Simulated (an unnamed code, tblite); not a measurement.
Removing and adding an electron: C12H24O18Sn6 (started as a model of: [RSn(O)(O2CR')]6, R = Me, R' = H). Total charge 0; singlet. Geometry: r2SCAN-D4/def2-SVP. The unnamed code, gas phase; energy differences of separate SCF runs; the oxidised species was run as a doublet alone; the reduced species was run as a doublet alone.

```xyz
60

Sn   -2.278    1.054    0.170
O    -1.380   -0.188    1.615
Sn    0.557   -0.182    2.448
O     1.781    0.667    0.959
Sn    1.360    2.037   -0.587
O    -0.681    1.741   -1.021
O    -1.782   -0.667   -0.959
Sn   -1.360   -2.037    0.587
O     0.681   -1.741    1.021
Sn    2.278   -1.054   -0.170
O     1.379    0.187   -1.615
Sn   -0.558    0.182   -2.448
C    -2.703    2.795    1.322
O    -4.155    0.043    0.703
O    -3.533   -2.126    0.889
C    -4.362   -1.181    0.900
O    -3.574    1.661   -1.494
O    -2.423    0.955   -3.312
C    -3.401    1.486   -2.727
C     0.392    1.420    3.843
O    -0.219   -1.664    3.869
O    -1.472   -3.015    2.552
C    -0.963   -2.653    3.643
O     2.423   -0.955    3.313
O     3.574   -1.661    1.495
C     3.401   -1.486    2.728
C     1.313    3.876    0.488
O     3.532    2.126   -0.890
O     4.155   -0.043   -0.703
C     4.362    1.181   -0.900
O     1.471    3.015   -2.552
O     0.218    1.664   -3.869
C     0.962    2.653   -3.643
C    -1.312   -3.876   -0.489
C     2.704   -2.796   -1.321
C    -0.393   -1.420   -3.843
H    -1.912    2.935    2.073
H    -2.750    3.662    0.649
H    -3.670    2.648    1.823
H    -5.416   -1.465    1.113
H    -4.220    1.850   -3.387
H     1.074    1.210    4.679
H     0.680    2.362    3.354
H    -0.645    1.470    4.200
H    -1.199   -3.292    4.522
H     4.220   -1.849    3.387
H     2.043    3.827    1.307
H     1.581    4.680   -0.212
H     0.301    4.046    0.880
H     5.416    1.465   -1.114
H     1.198    3.291   -4.523
H    -2.049   -3.830   -1.302
H    -0.302   -4.038   -0.891
H    -1.568   -4.681    0.212
H     1.923   -2.927   -2.083
H     3.679   -2.655   -1.807
H     2.735   -3.664   -0.649
H    -1.083   -1.217   -4.673
H     0.641   -1.464   -4.208
H    -0.670   -2.364   -3.350
```

In the def2 sets Sn takes a core potential; there is no spin–orbit coupling. The xTB rows come from tblite. Single mean-field runs in def2-SVP are fitted with def2-universal-jkfit. HOMO above LUMO, or a gap near zero within one spin, warns that the state may not be the lowest or that an electron is smeared out.

```csv
level,−HOMO (eV),vertical IE (eV),−LUMO (eV),vertical EA (eV),HOMO–LUMO gap (eV),IE − EA (eV),remarks
GFN2-xTB,11.21,12.66,8.48,6.92,2.73,5.74,–
LDA (SPW92)/def2-SVP,6.45,7.98,2.15,0.53,4.31,7.45,"HOMO above zero (-1 doublet), gap within one spin near zero (+1 doublet)"
PBE0-D4/def2-SVP,7.65,8.82,1.09,0.04,6.56,8.78,HOMO above zero (-1 doublet)
```

Question: Estimate the rows for GFN1-xTB, PBE-D4/def2-SVP.

Answer: 
```
          level  −HOMO (eV)  vertical IE (eV)  −LUMO (eV)  vertical EA (eV)  HOMO–LUMO gap (eV)  IE − EA (eV)                                                                   remarks
       GFN1-xTB       11.89             13.40        8.73              7.17                3.16          6.23                                                                         –
PBE-D4/def2-SVP        6.29              7.89        1.91              0.35                4.38          7.54  HOMO above zero (-1 doublet), gap within one spin near zero (+1 doublet)
```

   A HOMO above zero means that the electron is unbound at that level or that self-interaction error raises the level; the energy of removing that electron tells which. Raw xTB energy differences between charge states are shifted by several eV; the methods need an empirical correction for them. Sets without diffuse functions give affinities that are too small.

Time and hardware: inputs of 60 atoms, on AMD EPYC 7R13. PBE-D4/def2-SVP single point in the unnamed code (3 runs), 7 to 16 s each on one NVIDIA H100 GPU, with 4 threads; PBE0-D4/def2-SVP single point in the unnamed code (3 runs), 11 to 26 s each on one NVIDIA H100 GPU, with 4 threads. The hosts and some GPUs were shared, and the unnamed code was a development build.
